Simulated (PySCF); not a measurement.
# How the method moves the HOMO and LUMO of `N#C[Si@H](N)[SiH3]`

CH6N2Si2.
Structure used (PBE0-D3(BJ)/def2-SVP), in Å, numbered top down from 1:
```xyz
11
CH6N2Si2 angstrom
N     -0.7294    3.0018   -0.6489
C     -0.5863    1.8509   -0.5966
Si    -0.3736   -0.0106   -0.4578
N     -1.5328   -0.7566    0.5731
Si     1.7964   -0.3745    0.3764
H     -0.5758   -0.5026   -1.8487
H     -1.4289   -0.6902    1.5795
H     -2.5126   -0.7635    0.3092
H      1.7108   -1.2941    1.5529
H      2.6447   -1.0090   -0.6771
H      2.4142    0.9168    0.8004
```

Basis pcSseg-2 throughout (PySCF), one geometry. The structure is a single PBE0-D3(BJ)/def2-SVP conformer in the gas phase; no vibrational or solvent corrections.

Question: How do the orbital energies, the gap and the dipole change with the method?

Answer: 
| method | kind | HOMO (eV) | LUMO (eV) | gap (eV) | μ (D) | SCF cycles |
| --- | --- | --- | --- | --- | --- | --- |
| BLYP | GGA | -6.73 | -1.90 | 4.83 | 3.67 | 15 |
| OPBE | GGA | -6.81 | -1.92 | 4.89 | 3.66 | 16 |
| B97-D | GGA | -6.84 | -1.92 | 4.93 | 3.66 | 15 |
| PBE | GGA | -6.85 | -2.05 | 4.80 | 3.67 | 15 |
| KT3 | GGA | -6.94 | -2.05 | 4.89 | 3.64 | 16 |
| KT2 | GGA | -6.94 | -2.12 | 4.82 | 3.66 | 16 |
| BP86 | GGA | -6.96 | -2.09 | 4.87 | 3.67 | 15 |
| LDA | LDA | -7.01 | -2.25 | 4.75 | 3.76 | 15 |
| B97-2 | global hybrid | -8.02 | -1.20 | 6.82 | 3.67 | 14 |
| B3LYP | global hybrid | -8.05 | -1.39 | 6.66 | 3.69 | 14 |
| PBE0 | global hybrid | -8.30 | -1.20 | 7.10 | 3.69 | 14 |
| mPW1PW91 | global hybrid | -8.32 | -1.19 | 7.13 | 3.69 | 14 |
| BHandHLYP | global hybrid | -9.62 | -0.30 | 9.32 | 3.72 | 13 |
| CAM-B3LYP | range-separated hybrid | -9.73 | -0.17 | 9.56 | 3.70 | 14 |
| wB97X-D | range-separated hybrid | -10.21 | 0.56 | 10.77 | 3.67 | 14 |
| LC-wPBE | range-separated hybrid | -11.11 | 0.95 | 12.06 | 3.68 | 14 |
| HF | Hartree–Fock | -11.41 | 1.82 | 13.23 | 3.76 | 10 |

The HOMO spans 4.68 eV, from BLYP down to HF, and the gap runs from 4.75 eV (LDA) to 13.23 eV (HF). Over the methods BLYP (0 %), OPBE (0 %), B97-D (0 %), PBE (0 %), KT3 (0 %), KT2 (0 %), BP86 (0 %), LDA (0 %), B97-2 (21 %), B3LYP (20 %), PBE0 (25 %), mPW1PW91 (25 %), BHandHLYP (50 %), HF (100 %), a straight line through the gap against the share of exact exchange rises by 0.85 eV for each 10 % (correlation coefficient 0.999). The dipole ranges from 3.64 D (KT3) to 3.76 D (HF). This basis has no diffuse functions.

The vertical ΔSCF ionisation energy at wB97X-D/def2-SVPD is 10.46 eV; −ε(HOMO) comes closest to it with wB97X-D (10.21 eV).

Cost: 18 timed runs behind this (inputs of 11 atoms) took 14 to 65 s of wall time each (median 32 s), on one thread (processor not recorded). Of these: HF/pcSseg-2 NMR shielding, 14 s; PBE0/pcSseg-2 NMR shielding, 25 s; B97-D/pcSseg-2 NMR shielding, 32 s; BP86/pcSseg-2 NMR shielding, 33 s; wB97X-D/pcSseg-2 NMR shielding, 37 s; TDDFT wB97X-D/def2-SVPD, 65 s. This isn't a like-for-like benchmark.
